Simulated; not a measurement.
Reactions of `BC(C)C`.

Gas-phase electronic energies from the program, PBE0-D4/def2-TZVP geometries. CBS: MP2 limit from def2 TZ/QZ plus the TZ coupled-cluster correction, frozen cores. This one scheme is used for every species. DFT in def2-TZVPP. Elements past krypton have def2 core potentials. For Ge, Se, Zr outer-core shells are correlated without core-valence functions, which leaves a few kJ/mol of doubt a bond. Scalar relativity is left out up to krypton. Each species was taken in one conformer, which may not be the lowest.

```
                                                                reaction  CCSD/CBS(def2) (eV)  r2SCAN-D4 (eV)  B2PLYP (eV)
`BC(C)C` + `[NH2][Zr]([F])([F])[F]` → `CC(C)[NH][Zr]([F])([F])[F]` + BH₃                 0.52            0.58         0.56
                                         `BC(C)C` + BH₃ → `BB` + propane                -0.08           -0.20        -0.12
                               `BC(C)C` + silanol → `BO[SiH3]` + propane                -1.52           -1.51        -1.58
                                         `BC(C)C` + H–F → `BC(C)F` + CH₄                 0.34            0.18         0.19
                        `BC(C)C` + tert-butanol → `CC(C)OC(C)(C)C` + BH₃                 0.71            0.73         0.73
                   `BC(C)C` + `[SiH3][GeH3]` → `B[SiH2][GeH3]` + propane                 0.08            0.04         0.07
                                    `BC(C)C` + H₂Se → `BC(C)[SeH]` + CH₄                -0.11           -0.12        -0.13
                     `BC(C)C` + `FC1N[SiH2]1` → `BN1[SiH2]C1F` + propane                -1.44           -1.45        -1.51
               `BC(C)C` + `O=[C](O)[GeH3]` → `BO[C](=O)[GeH3]` + propane                -1.20           -1.15        -1.23
                               `BC(C)C` + `N=CCl` → `B/N=C\Cl` + propane                -1.26           -1.44        -1.42
```

**Question.** Give the CCSD(T)/CBS values in the same order. (An estimate is asked.)

**Answer.** The program gave: 0.49, -0.07, -1.51, 0.36, 0.69, 0.07, -0.13, -1.45, -1.19, -1.28 eV.

Largest T1 diagnostic: 0.017, for `[NH2][Zr]([F])([F])[F]`.

Wall times of runs on species here (2 to 24 atoms): PBE0-D4/def2-TZVPP single point (23 runs), 0.15 to 8.5 s each on 2 to 4 threads, plus one NVIDIA H100 GPU for 2 of the runs; r2SCAN-D4/def2-TZVPP single point (23 runs), 0.5 to 9.6 s each on 2 to 4 threads, plus one NVIDIA H100 GPU for 2 of the runs; PBE0-D4/def2-TZVP vibrational analysis (18 runs), 1.2 s to 5.3 min each on 2 to 4 threads; CCSD(T)/def2-TZVPP single point (23 runs), 0.25 s to 17 min each on 2 to 4 threads, plus one NVIDIA H100 GPU for 2 of the runs. They ran on various AMD EPYC, Arm Neoverse and Intel Xeon processors (where recorded). Some hosts and some GPUs were shared, so the times are rough. The program was a development build.
